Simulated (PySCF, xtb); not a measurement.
C4H4F2O2, SMILES C=C1OC(C(F)F)O1.

GFN2-xTB (xtb) at its own geometry gives an orbital gap of 5.33 eV and a dipole moment of 2.05 D.

Coordinates come from a B3LYP-D3(BJ)/def2-SVP optimisation. The structure was generated by enumeration, and PubChem lists no compound with its InChIKey, so it may never have been made. Other conformers were not sampled.

Task: What does ωB97X/def2-TZVP (PySCF) give? (Estimate from the structure and the level; the computed values follow.)

Result: gap 12.16 eV (levels -9.25 and 2.91 eV), dipole 0.61 D.
